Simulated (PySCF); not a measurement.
A side-by-side comparison of computed properties.

First species: C₁₀H₉FO.
InChI=1S/C10H9FO/c1-9(5-2-3-7-11)10-6-4-8-12-10/h2-8H,1H2/b5-2+,7-3-

Second species: C5H9F3N2.
Numbering: `[NH2:1][N:2]([CH2:3][C:4]([F:5])([F:6])[F:7])[CH:8]1[CH2:9][CH2:10]1` (hydrogens: H11, H12 on N1; H13, H14 on C3; H15 on C8; H16, H17 on C9; H18, H19 on C10)

Structure used (GFN2-xTB), in Å, numbered top down from 1:
```
atom  x, y, z in Å
N1    -0.0248   -2.0916   -0.4986
N2    -0.1775   -0.6877   -0.3417
C3    -1.5444   -0.4176    0.0570
C4    -1.9480    1.0223   -0.2193
F5    -1.4678    1.8896    0.6849
F6    -3.2863    1.1533   -0.1761
F7    -1.5599    1.4608   -1.4192
C8     0.8068   -0.0864    0.5164
C9     2.2012    0.0436   -0.0199
C10    1.3494    1.2614    0.1480
H11    0.7525   -2.2569   -1.1292
H12    0.1823   -2.5491    0.3935
H13   -2.1890   -1.0633   -0.5439
H14   -1.7375   -0.6079    1.1278
H15    0.6949   -0.3178    1.5802
H16    3.0257   -0.1189    0.6573
H17    2.3814   -0.2998   -1.0269
H18    1.5698    1.9513    0.9471
H19    0.9613    1.7238   -0.7448
```

Levels: PBE0/pcSseg-1 for dipole moment, HOMO energy, LUMO energy and HOMO–LUMO gap; GFN2-xTB for rotational constant A and rotational constant C. Geometries: GFN2-xTB. All species are isolated and taken at one optimised geometry, non-relativistic unless stated. Electronic properties by PySCF.

The conformers computed, where there is a choice (atom-mapped SMILES and torsion angles):
- `[CH2:1]=[C:2](/[CH:3]=[CH:4]/[CH:5]=[CH:6]\[F:7])[c:8]1[cH:9][cH:10][cH:11][o:12]1`: C1–C2–C3–C4 158°, C3–C4–C5–C6 179°, C1–C2–C8–C9 150°
- `[NH2:1][N:2]([CH2:3][C:4]([F:5])([F:6])[F:7])[CH:8]1[CH2:9][CH2:10]1`: N1–N2–C3–C4 -160°, N2–C3–C4–F5 -78°, N1–N2–C8–C9 73°, H–N1–N2–C3 156°, H–N1–N2–C3 -85°

Problem. Which of the two has the higher rotational constant C, and by how much?

Solution. The second: 0.788 GHz against 0.398 GHz, a difference of 0.390 GHz.

Problem. Which has the higher rotational constant A?

Solution. The second: 2.142 GHz against 1.551 GHz, a difference of 0.591 GHz.

Problem. Which has the higher dipole moment?

Solution. The second: 3.23 D against 1.06 D, a difference of 2.17 D.

Problem. Which has the higher LUMO energy?

Solution. The second: 1.25 eV against -1.49 eV, a difference of 2.74 eV.

Problem. Which has the higher HOMO–LUMO gap?

Solution. The second: 8.26 eV against 4.53 eV, a difference of 3.73 eV.

Problem. Which of the two has the higher HOMO energy, and by how much?

Solution. The first: -6.02 eV against -7.01 eV, a difference of 0.99 eV.

On the first: The dipole equals about 3.5 × 10⁻³⁰ C·m (1 D = 3.33564 × 10⁻³⁰ C·m). A dipole of 1.06 D is allowed in C1, and pure rotational transitions are dipole-allowed.

On the second: The dipole matches unit charges of opposite sign 0.67 Å apart (1 e·Å = 4.8032 D). A dipole of 3.23 D is allowed in C1, and pure rotational transitions are dipole-allowed.

Time and hardware: of two timed runs behind this (PBE0/pcSseg-1 NMR shielding; inputs of 19 to 21 atoms), the shorter took 72 s of wall time and the longer 1.7 min, on one thread of Arm Neoverse V2 (where recorded). Some hosts were shared, so the times are rough.
